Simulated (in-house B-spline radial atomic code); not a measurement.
Results of a calculation; reference values are marked as such.
# Extrapolating the RPA correlation energy in partial waves: the flerovium ion Fl²⁺

All-electron RPA on Hartree-Fock orbitals from a B-spline radial code for spherical atoms, scalar-relativistic (spin-free one-electron X2C), finite nucleus, configuration [Rn] 5f14 6d10 7s2. The configuration is carried over from the isoelectronic series. Without the two-electron picture change, the correlation of inner shells comes somewhat too large for so heavy an element. With empty states up to angular momentum L the sums are:

```csv
L,E_c(L) (hartree)
5,-8.684539
6,-9.392505
7,-9.783383
```

For large l each further wave adds A/(l + 1/2)⁴, because the basis must build the cusp where two electrons meet.

Estimate the limit from L = 6 and L = 7.

Wave 7 adds -0.390878, against a sum of (l + 1/2)⁻⁴ of 3.16049e-04, so A = -1236.8. The sum over l > 7 is ζ(4, 8.5) = 6.4602e-04, close to 1/(3 × 8³) = 6.5104e-04. The tail is -0.798977 and the limit -10.58236 hartree.

How good is the estimate?

A run to L = 11 sums to -10.28755 and extrapolates to -10.47074 hartree, 20.27 millihartree from the run before, so it has not settled and is itself too deep. The estimate differs from that by -111.62 millihartree, while the bare sum at L = 7 misses 687.4 millihartree (6.6 %).

Run times: 7 timed runs behind this took 7.5 to 14 s of wall time each (median 11 s), on one thread (processor not recorded).
